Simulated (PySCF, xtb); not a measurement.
CH7ClOSi3, SMILES O[C@H]1[SiH2][Si@@H](Cl)[SiH2]1.

GFN2-xTB (xtb) at its own geometry gives an orbital gap of 3.41 eV and a dipole moment of 1.89 D.

Geometry optimised at PBE-D3(BJ)/def2-SVP. The structure was generated by enumeration; whether it is a known compound was not checked. Other conformers were not sampled.

Question: What does PBE/def2-TZVP (PySCF) give? (Estimate from the structure and the level; the computed values follow.)

Answer: gap 4.15 eV (levels -6.21 and -2.06 eV), dipole 2.06 D.
